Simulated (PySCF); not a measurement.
## Static response to an electric field

Species: CH12OSi4.
Atom-mapped SMILES: `[CH3:1][Si@H:2]([OH:3])[SiH:4]([SiH3:5])[SiH3:6]` (hydrogens: H7, H8, H9 on C1; H10 on Si2; H11 on O3; H12 on Si4; H13, H14, H15 on Si5; H16, H17, H18 on Si6)

Cartesian coordinates in Å at the GFN2-xTB level; atoms count from 1:
```xyz
18
CH12OSi4 angstrom
C      2.546   -0.693   -0.795
Si     1.322    0.727   -0.450
O      1.416    1.189    1.119
Si    -0.904    0.084   -0.478
Si    -2.347    1.713    0.345
Si    -1.219   -2.000    0.524
H      3.580   -0.397   -0.631
H      2.346   -1.546   -0.151
H      2.466   -1.036   -1.821
H      1.782    1.856   -1.282
H      2.244    1.425    1.529
H     -1.255   -0.099   -1.913
H     -2.386    2.937   -0.461
H     -3.737    1.244    0.418
H     -1.988    2.129    1.703
H     -2.631   -2.381    0.647
H     -0.576   -3.106   -0.196
H     -0.669   -2.042    1.883
```

Level: CAM-B3LYP/def2-SVPD (PySCF), static field, nuclei fixed, core orbitals frozen in the response. The polarisability tensor in these axes (au):

```
x   146.22  -5.86  -9.20
y    -5.86 143.05  -2.14
z    -9.20  -2.14 112.29
```

Q: Give the principal values, the mean and the anisotropy Δα = √{½[(α1 − α2)² + (α2 − α3)² + (α1 − α3)²]}.

A: Principal values 109.58, 140.26 and 151.72 au; mean 133.86 au = 19.84 Å³ = 22.07 × 10⁻⁴⁰ C²·m²/J; Δα = 37.74 au (28 % of the mean).

Q: What is the dipole moment, and where does it point?

A: (1.90, -0.05, -0.30) D, 1.92 D in size, pointing from the negative to the positive side. Measured along this direction, the outermost atoms are H14 at the negative end and H7 at the positive end.

Q: What molar refraction does this α imply?

A: Lorentz–Lorenz: R = (4π/3)N_A α = 2.5225 cm³/(mol·Å³) × 19.84 Å³ = 50.0 cm³/mol, in the limit of long wavelengths.

Q: What are the principal values of the traceless quadrupole moment, Θ = ½Σq(3rr − r²1), about the centre of nuclear charge?

A: -5.46, -2.62, 8.08 D·Å. The values depend on the origin, since the dipole doesn't vanish. The electronic extent ⟨r²⟩ about the same centre is 1783 bohr², a root-mean-square distance of 2.47 Å for the 82 electrons.

Q: Find the Langevin capture rate constant for NO+ (29.998 u) meeting this molecule (151.997 u), k = 2.342 × 10⁻⁹ cm³/s × √(α in Å³ / reduced mass in u).

A: The reduced mass is 25.05 u, so k = 2.08 × 10⁻⁹ cm³/s. The formula leaves out the permanent dipole, which adds to the capture rate.

Q: Orientational against electronic polarisability at 250 K (dilute gas, rigid molecules)?

A: In Gaussian units μ²/3kT = 35.72 Å³ against 19.84 Å³, a ratio of 1.80; the Debye molar polarisation (4π/3)N_A(α + μ²/3kT) is 140.1 cm³/mol, leaving out the vibrational part.

One conformer (not necessarily the lowest) at the GFN2-xTB geometry, without solvent, vibrations or thermal averaging.

The TDDFT CAM-B3LYP/def2-SVPD run behind this (18 atoms in its input) needed 77 s (wall time) on one thread of Arm Neoverse V1, with a peak memory of 1.1 GiB. The host was shared with other jobs, which can slow a run.
